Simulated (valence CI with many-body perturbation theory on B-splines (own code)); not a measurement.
# Bh LXXVII: electric-dipole lines

Method: relativistic CI+MBPT: three valence electrons over a frozen Dirac-Fock core [Ar] 3d10, a basis of 11 s, 11 p, 9 d, 7 f, 5 g, 2 h, 1 i functions for each j, with the one-electron correlation potential Σ1 (screened to all orders), the two-electron term Σ2, the three-electron term Σ3, Breit, model QED; selected single and double excitations, second order for the rest (own B-spline code, finite nucleus).

The last digits are not significant, and no measured levels were compared; by estimate large intervals hold to a few tenths of a per cent, small ones and those within an open d or f shell to about a per cent.

Lines 101 to 150 of 281 in falling wavelength, among levels below 2306.3 eV, chosen from the strongest by gf and those to the six lowest levels. Wavelengths and rates use the calculated energies. Electric multipoles are in the length gauge, E1 and E2 with the static RPA response of the core. Weak lines are less certain than strong ones. Lines between different terms over intervals too small for the method are left out, as are lines whose strength nearly cancels. The highest levels of a list are the least certain.

Levels are named by their leading jj configuration (3d3/2^4 stands for four electrons in 3d with j = 3/2), which in mixed levels can hold well under half, so a name can repeat and another be missing. Letters in brackets count levels of one name in rising energy.

| λ vac (Å) | Upper | Lower | A (s⁻¹) | S (a.u.) |
| --- | --- | --- | --- | --- |
| 29.31 | (4s^2 4d5/2) J=5/2 | (4s^2 4p3/2) J=3/2 | 1.83e+12 | 1.37e-01 |
| 29.30 | (4s^2 4f5/2) J=5/2 | (4s^2 4d3/2) J=3/2 | 1.04e+12 | 7.77e-02 |
| 29.27 | (4p1/2 4p3/2 4d5/2) J=5/2 [b] | (4p1/2 4p3/2^2) J=5/2 | 3.17e+11 | 2.35e-02 |
| 29.22 | (4p1/2 4p3/2 4d5/2) J=7/2 [b] | (4p1/2 4p3/2^2) J=5/2 | 2.49e+12 | 2.46e-01 |
| 29.20 | (4s 4p3/2 4d5/2) J=7/2 [a] | (4s 4p3/2^2) J=5/2 | 1.50e+12 | 1.47e-01 |
| 29.19 | (4s 4p1/2 4d5/2) J=5/2 [a] | (4s 4p1/2 4p3/2) J=3/2 [a] | 1.69e+12 | 1.24e-01 |
| 29.16 | (4s 4p3/2 4d5/2) J=5/2 [b] | (4s 4p3/2^2) J=3/2 | 2.97e+12 | 2.18e-01 |
| 29.13 | (4s 4p3/2 4d5/2) J=3/2 [b] | (4s 4p3/2^2) J=1/2 | 1.50e+12 | 7.33e-02 |
| 29.07 | (4p1/2 4p3/2 4d5/2) J=5/2 [b] | (4p1/2 4p3/2^2) J=3/2 | 2.76e+12 | 2.01e-01 |
| 29.02 | (4s 4p3/2 4d5/2) J=3/2 [a] | (4s 4p3/2^2) J=5/2 | 2.53e+11 | 1.22e-02 |
| 28.74 | (4s 4p1/2 4d5/2) J=5/2 [b] | (4s 4p1/2 4p3/2) J=5/2 | 3.18e+11 | 2.24e-02 |
| 28.73 | (4s 4p3/2^2) J=5/2 | (4s 4p1/2 4d3/2) J=3/2 [b] | 1.30e+11 | 9.14e-03 |
| 28.62 | (4s 4p3/2 4d5/2) J=5/2 [a] | (4s 4p1/2 4f5/2) J=5/2 [b] | 1.68e+11 | 1.16e-02 |
| 28.58 | (4s 4p1/2 4d5/2) J=3/2 | (4s 4p1/2 4p3/2) J=5/2 | 4.00e+10 | 1.84e-03 |
| 28.55 | (4p1/2^2 4f5/2) J=5/2 | (4p1/2^2 4d3/2) J=3/2 | 1.20e+12 | 8.26e-02 |
| 28.46 | (4s 4p1/2 4f5/2) J=7/2 | (4s 4p1/2 4d3/2) J=5/2 | 1.14e+12 | 1.04e-01 |
| 28.34 | (4s 4p1/2 4f5/2) J=5/2 [a] | (4s 4p1/2 4d3/2) J=3/2 [a] | 1.20e+12 | 8.08e-02 |
| 28.32 | (4s 4p3/2 4d5/2) J=7/2 [b] | (4s 4p3/2^2) J=5/2 | 1.23e+12 | 1.11e-01 |
| 28.10 | (4s 4p3/2 4d5/2) J=7/2 [a] | (4s 4p1/2 4f5/2) J=5/2 [b] | 1.92e+11 | 1.68e-02 |
| 28.07 | (4s 4p1/2 4f5/2) J=5/2 [b] | (4s 4p1/2 4d3/2) J=5/2 | 2.18e+11 | 1.43e-02 |
| 27.76 | (4s 4p1/2 4d5/2) J=5/2 [b] | (4s 4p1/2 4p3/2) J=3/2 [a] | 1.24e+10 | 7.84e-04 |
| 27.61 | (4s 4p1/2 4d5/2) J=3/2 | (4s 4p1/2 4p3/2) J=3/2 [a] | 1.48e+11 | 6.13e-03 |
| 27.29 | (4s 4p3/2 4d5/2) J=7/2 [b] | (4s 4p1/2 4f5/2) J=5/2 [b] | 1.57e+11 | 1.26e-02 |
| 24.48 | (4s^2 4f5/2) J=5/2 | (4s 4p1/2 4p3/2) J=3/2 [b] | 7.87e+10 | 3.42e-03 |
| 23.61 | (4s^2 4f5/2) J=5/2 | (4s 4p1/2 4p3/2) J=5/2 | 4.01e+07 | 1.56e-06 |
| 22.95 | (4s^2 4f5/2) J=5/2 | (4s 4p1/2 4p3/2) J=3/2 [a] | 2.87e+09 | 1.03e-04 |
| 22.94 | (4s^2 4p3/2) J=3/2 | (4s 4p1/2^2) J=1/2 | 2.92e+09 | 6.95e-05 |
| 21.76 | (4s^2 4f7/2) J=7/2 | (4s 4p1/2 4p3/2) J=5/2 | 6.12e+08 | 2.49e-05 |
| 18.56 | (4p1/2^2 4d3/2) J=3/2 | (4s^2 4p3/2) J=3/2 | 1.81e+08 | 2.29e-06 |
| 15.17 | (4p1/2^2 4d5/2) J=5/2 | (4s^2 4p3/2) J=3/2 | 2.07e+08 | 2.14e-06 |
| 14.06 | (4s 4p1/2 4f5/2) J=5/2 [a] | (4s^2 4p3/2) J=3/2 | 1.41e+10 | 1.16e-04 |
| 13.82 | (4p1/2^2 4f5/2) J=5/2 | (4s 4p1/2 4p3/2) J=3/2 [b] | 2.62e+11 | 2.05e-03 |
| 13.76 | (4s 4p1/2 4f5/2) J=5/2 [b] | (4s^2 4p3/2) J=3/2 | 5.33e+11 | 4.11e-03 |
| 13.74 | (4s 4p1/2 4f5/2) J=3/2 | (4s^2 4p3/2) J=3/2 | 3.63e+11 | 1.86e-03 |
| 13.66 | (4s 4p1/2 4p3/2) J=3/2 [a] | (4s^2 4p1/2) J=1/2 | 2.20e+11 | 1.11e-03 |
| 13.63 | (4p1/2 4p3/2 4d5/2) J=7/2 [a] | (4s 4p1/2 4d5/2) J=5/2 [b] | 9.24e+11 | 9.24e-03 |
| 13.61 | (4s 4p3/2 4d5/2) J=5/2 [a] | (4s^2 4d5/2) J=5/2 | 3.27e+12 | 2.44e-02 |
| 13.54 | (4p1/2^2 4f5/2) J=5/2 | (4s 4p1/2 4p3/2) J=5/2 | 2.73e+11 | 2.00e-03 |
| 13.51 | (4s 4p3/2^2) J=5/2 | (4s^2 4p3/2) J=3/2 | 4.67e+12 | 3.41e-02 |
| 13.50 | (4p1/2 4p3/2 4d5/2) J=3/2 [a] | (4s 4p1/2 4d5/2) J=3/2 | 7.80e+12 | 3.79e-02 |
| 13.49 | (4s 4p3/2 4d5/2) J=7/2 [a] | (4s^2 4d5/2) J=5/2 | 1.72e+12 | 1.66e-02 |
| 13.49 | (4p1/2 4p3/2 4d5/2) J=7/2 [a] | (4s 4p1/2 4d5/2) J=7/2 | 8.81e+11 | 8.54e-03 |
| 13.47 | (4p1/2 4p3/2^2) J=3/2 | (4s 4p1/2 4p3/2) J=1/2 | 1.06e+13 | 5.14e-02 |
| 13.45 | (4s 4p3/2 4d5/2) J=3/2 [a] | (4s^2 4d5/2) J=5/2 | 2.07e+12 | 9.96e-03 |
| 13.44 | (4p1/2 4p3/2 4d5/2) J=5/2 [a] | (4s 4p1/2 4d5/2) J=5/2 [b] | 7.71e+12 | 5.54e-02 |
| 13.42 | (4p1/2 4p3/2^2) J=3/2 | (4s 4p1/2 4p3/2) J=3/2 [b] | 1.69e+12 | 8.05e-03 |
| 13.41 | (4p1/2 4p3/2 4d5/2) J=9/2 | (4s 4p1/2 4d5/2) J=7/2 | 9.05e+12 | 1.08e-01 |
| 13.38 | (4p1/2 4p3/2^2) J=5/2 | (4s 4p1/2 4p3/2) J=3/2 [b] | 1.00e+13 | 7.11e-02 |
| 13.37 | (4p1/2 4p3/2 4d3/2) J=5/2 [a] | (4s 4p1/2 4d3/2) J=5/2 | 4.71e+12 | 3.33e-02 |
| 13.32 | (4p1/2^2 4f5/2) J=5/2 | (4s 4p1/2 4p3/2) J=3/2 [a] | 2.27e+07 | 1.59e-07 |

The calculation behind this took 97 s on one thread of Arm Neoverse V2. The host was shared, so the time is rough.
